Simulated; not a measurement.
Species: CH₃Si, charge 0, doublet. CH3Si (SMILES C=[SiH], doublet).
B3LYP-D3(BJ)/def2-TZVP minimum from the program:
```
C
H 1 1.0812
H 1 1.0862 2 115.98
Si 1 1.7070 2 123.86 3 180.00
H 4 1.4946 1 121.17 2 -180.00
```
Charge 0, spin multiplicity 2.

Atomisation energy term by term, kcal/mol (programs: the program). Radicals and triplets start from unrestricted determinants; spin-orbit coupling is neglected. Cores are frozen in correlated methods. Rows without X2C or -DK are non-relativistic. CBS(X,Y): correlation extrapolated as X^-3, Hartree-Fock from the larger set. A bracket is a step between two methods taken in the basis named. '+ core + X2C': CCSD(T) terms for core correlation (cc-pwCVTZ, 1s frozen past Ne) and scalar relativity (cc-pVTZ-DK). For partners of very few electrons the exact lower level stands in for a higher one. The UHF reference of CH3Si (C=[SiH], doublet) is spin-contaminated (<S^2> up to 0.44 over the pure value in the sets run).

```
term                                                basis  kcal/mol
-----------------------  --------------------------------  --------
Hartree-Fock                                  cc-pV(Q+d)Z    271.24
CCSD correlation             CBS(cc-pV(T+d)Z,cc-pV(Q+d)Z)     87.39
(T)                          CBS(cc-pV(T+d)Z,cc-pV(Q+d)Z)      6.46
CCSDT(Q) - CCSD(T)                            cc-pV(T+d)Z      1.29
core correlation                                cc-pwCVTZ      0.83
scalar relativity                         X2C, cc-pVTZ-DK     -0.64
minus zero-point energy  B3LYP-D3(BJ)/def2-TZVP, harmonic    -18.83
sum: D0                                                       347.7
```

The step beyond CCSD(T) by other levels: CCSDT(Q) in cc-pV(D+d)Z 1.44 kcal/mol.
